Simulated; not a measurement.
Pa11+, configuration [Hg]. All-electron calculation, Dirac Kohn-Sham, PBE, spin-unpolarised, spherical densities, point nucleus. Program: a radial shooting solver on a logarithmic mesh with Libxc functionals.

Normalised radial functions P(r) = r R(r) (large component), r in bohr:

```
   r/bohr * 5d5/2, o 6s1/2 (the largest magnitude, 1.24, reaches the edge; | marks zero, & curves that meet)
0.0008493                             *o
0.0009808                             * o
 0.001133                             * o
 0.001308                             * o
 0.001511                             * o
 0.001745                             * o
 0.002015                             * o
 0.002327                             *  o
 0.002688                             *  o
 0.003104                             *  o
 0.003585                             *  o
  0.00414                             *  o
 0.004781                             *  o
 0.005521                             *  o
 0.006377                             *  o
 0.007364                             *  o
 0.008505                             *  o
 0.009822                             * o
  0.01134                             * o
   0.0131                             *o
  0.01513                             o*
  0.01747                            o|*
  0.02018                           o |*
   0.0233                          o  | *
  0.02691                         o   | *
  0.03108                         o   |  *
   0.0359                        o    |   *
  0.04146                        o    |    *
  0.04788                         o   |     *
  0.05529                           o |       *
  0.06386                             o        *
  0.07375                             | o       *
  0.08517                             |    o     *
  0.09836                             |     o   *
   0.1136                             |      o *
   0.1312                             |    o*
   0.1515                             | &
    0.175                          *o |
   0.2021                     * o     |
   0.2334                *   o        |
   0.2695              *     o        |
   0.3113               *       o     |
   0.3595                   *        o|
   0.4151                          *  |     o
   0.4794                             |    *      o
   0.5537                             |             &
   0.6395                             |          o          *
   0.7385                             |   o                     *
   0.8529                        o    |                          *
    0.985              o              |                       *
    1.138        o                    |                   *
    1.314      o                      |             *
    1.517        o                    |        *
    1.752             o               |    *
    2.024                   o         | *
    2.337                       o     |*
    2.699                          o  *
    3.117                            o*
      3.6                             &
    4.157                             &
    4.801                             &
```

5d5/2: eigenvalue -241.16 eV, 2 radial nodes at r = 0.161, 0.440 bohr, <r> = 0.889 bohr, 90 % of the charge inside 1.28 bohr. 6s1/2: eigenvalue -182.75 eV, 5 radial nodes at r = 0.0157, 0.0644, 0.165, 0.364, 0.787 bohr, <r> = 1.35 bohr, 90 % of the charge inside 1.88 bohr.

Cost: the calculation behind this took 0.26 s (wall time) on one thread of Arm Neoverse N1. The host was shared with other jobs.
